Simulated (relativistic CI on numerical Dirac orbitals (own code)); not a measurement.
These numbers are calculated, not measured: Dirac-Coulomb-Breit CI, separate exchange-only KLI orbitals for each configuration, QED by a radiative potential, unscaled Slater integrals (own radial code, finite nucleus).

The strongest absorption lines from the ground level of an ion, among the configurations computed and to levels below about 1070 eV (vacuum wavelength in Å, gf): 20.442 (1.5), 22.941 (2), 22.994 (5.2), 23.036 (6.1), 25.992 (2.9), 26.046 (0.69), 26.916 (0.91), 50.306 (2.6).

Task: Which ion is it?
A. Lv⁴⁹⁺
B. Cn⁴⁷⁺
C. Lv⁵³⁺
D. Lv⁵¹⁺

Result: D. Lv⁵¹⁺ has 65 electrons and the ground level 4f14.5s2.5p3 2P°_3/2; the strongest line goes to 4f14.5s2.5p2.5d 2D_5/2. The pattern of lines fixes the number of electrons, and along that sequence the line energies rise steadily with the charge (about as its square where n changes within one kind of shell, about linearly where n is kept but much faster in heavy ions where fine structure, which grows about as Z⁴, sets the gap, and irregularly where shells cross), which fixes Z. Configurations outside the model, such as inner-shell arrays, can give stronger lines. At this charge energies of transitions that change n are usually good to better than 1 %, and those within a shell (Δn = 0) to a few per cent.

LS names give the leading component of a level, which can be under half, so a name can repeat, a term be missing and a line seem to break the LS rules.

Cost: the run behind this took 3.2 s of wall time on one thread (processor not recorded).
